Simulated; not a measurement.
**Ce(CH3)3 in a box, plane waves**

DFT PBE, scalar-relativistic, plane waves, PAW, molecule in a box. The geometry was relaxed with Gaussian bases (r2SCAN; Ce lcecp-1-SVP with ECP47, C def2-SVP, H def2-SVP).

```yaml
crystal:
  lattice:
    - [14.18, 0.0, 0.0]
    - [0.0, 14.44, 0.0]
    - [0.0, 0.0, 10.77]
  atoms:
    - { symbol: Ce, position: [0.46498307, 0.50368075, 0.4178273], spin: 1.0 }
    - { symbol: C, position: [0.62506629, 0.5037313, 0.50915135] }
    - { symbol: H, position: [0.68246756, 0.51786011, 0.44175395] }
    - { symbol: H, position: [0.63095416, 0.55767036, 0.58197957] }
    - { symbol: H, position: [0.64254513, 0.43694598, 0.55436769] }
    - { symbol: C, position: [0.38489633, 0.63979501, 0.50915135] }
    - { symbol: H, position: [0.34373484, 0.68154709, 0.44175395] }
    - { symbol: H, position: [0.33438293, 0.6178331, 0.58197957] }
    - { symbol: H, position: [0.43505501, 0.68805194, 0.55436769] }
    - { symbol: C, position: [0.3849866, 0.36751524, 0.50915135] }
    - { symbol: H, position: [0.36874542, 0.31163435, 0.44175395] }
    - { symbol: H, position: [0.42961142, 0.33553809, 0.58197957] }
    - { symbol: H, position: [0.31734838, 0.38604294, 0.55436769] }
basis:
  ecutwfc: 420
  ecutrho_ratio: 4
kpoints:
  mp_grid: { grid: [1, 1, 1] }
hamiltonian:
  xc: pbe
scf:
  occupations: { method: gaussian, width: 0.01 }
output:
  forces: true
  eigenvalues: true
  populations: true
  hubbard: { sites: [{ species: Ce, l: f }] }
magnetization:
  spin_polarized: true
```

Command:
```sh
dft run input.yaml --threads 2 --pin off --max-ram 5120MiB --backend cpu --events-out ev --progress --plain --runs-dir out
```
It took 14 s on 2 threads of AMD EPYC 9R45 (Zen 5), on a shared host, peak memory 1.5 GiB.

Problem. How does the SCF go?

Solution. 
```
SCF iter   1: F=—  HF=-7484.009834 eV  |F-HF|=—  |Δ(HF+E_count)|=         —  Δρ=1.75e-2 (↑1.75e-2 ↓1.75e-2)
Mixer restart at iter 1: flushing history
preconditioner: auto → Resta (q_TF=auto, 1.354 Å⁻¹)  ε∞=1.1  [insulator: Δε(μ)=5.839 eV  Ē_g=9.568 eV  σ=0.010 eV  W_gap=0.63  n_s
spin=Collinear: Resta preconditioning applied to the charge; magnetization (m = ρ↑ − ρ↓) channel mixes plain (no charge-response k
SCF iter   2: F=—  HF=-7472.446537 eV  |F-HF|=—  |Δ(HF+E_count)|=    1.16e1  Δρ=8.31e-3 (↑8.31e-3 ↓7.83e-3)
...
SCF iter  18: F=—  HF=-7471.378115 eV  |F-HF|=—  |Δ(HF+E_count)|=   4.61e-8  Δρ=9.57e-7 (↑9.57e-7 ↓4.75e-7)
SCF iter  19: F=—  HF=-7471.378115 eV  |F-HF|=—  |Δ(HF+E_count)|=   6.99e-8  Δρ=1.68e-6 (↑1.68e-6 ↓6.14e-7)
iter 20 did not close the SCF: its close was put off for a magnetic moment that had not settled (scf_convergence_deferred on its s
SCF iter  20: F=-7471.378115 eV  HF=-7471.378115 eV  |F-HF|=1.15e-8  |Δ(HF+E_count)|=   5.69e-9  Δρ=9.63e-7 (↑9.63e-7 ↓2.19e-7)
SCF iter  21: F=-7471.378115 eV  HF=-7471.378115 eV  |F-HF|=3.05e-9  |Δ(HF+E_count)|=  2.06e-10  Δρ=5.15e-7 (↑5.15e-7 ↓1.01e-7)
```

Problem. Which levels lie next to the highest filled one (eV, counted from it)?

Solution. Filled: -5.44, -5.35, -5.35, -2.09, -2.04, -1.91, -1.91, -1.90, -1.90, 0.00. Empty: 0.38, 0.38, 0.43, 0.67, 0.74, 0.74, 0.88, 0.93.

Problem. How is the f shell of Ce1 filled?

Solution. Natural occupations, full = 1; up: 0.00, 0.00, 0.00, 0.03, 0.03, 0.07, 0.99; down: 0.00, 0.00, 0.00, 0.00, 0.02, 0.02, 0.05; in all 1.21 e.

Problem. What forces are left at this geometry, relaxed with Gaussian bases (eV/Å)?

Solution. 
```
Ce   0.00  0.00  0.29
C   -0.06  0.00  0.02
H   -0.13 -0.02  0.03
H   -0.04 -0.06 -0.08
H   -0.07  0.08 -0.07
C    0.04 -0.06  0.02
H    0.08 -0.10  0.03
H    0.07 -0.01 -0.08
H   -0.04 -0.10 -0.07
C    0.03  0.06  0.02
H    0.05  0.12  0.03
H   -0.03  0.06 -0.08
H    0.10  0.02 -0.07
```

The open shells may stand above their lowest state.

The forces come from the other functional as well as from the basis.

No frequency check is given that shows the relaxed geometry to be a minimum. An lcecp potential fixes the number of 4f electrons, so in runs with it no electron can move into or out of that shell.
